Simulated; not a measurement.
CH3AlO, SMILES `O[C][AlH2]` (charge 0, multiplicity 1).

Cartesian coordinates (Å):
```xyz
6

O      1.8550    -0.1462    -0.3186
C      0.6367    -0.0482     0.0195
Al    -1.2055     0.0864    -0.1309
H      2.4549    -0.1718     0.4541
H     -1.7621     1.5636    -0.0467
H     -1.9789    -1.2838     0.0226
```
Charge 0, multiplicity 1.

Problem. Give the natural occupations of the active orbitals, the CASSCF energy and the corrected energy for frozen-core fic-MRCISD+Q@CASSCF(6e,6o)/cc-pVTZ // PBE0-D3(BJ)/def2-TZVP.

Solution. 
```
Quantity                                              Value
-----------------------  ----------------------------------
natural occupations      1.98, 1.98, 1.97, 0.03, 0.02, 0.02
CASSCF energy                                  -356.4197 Ha
corrected energy                               -356.8224 Ha
weight of the reference                               0.895
```
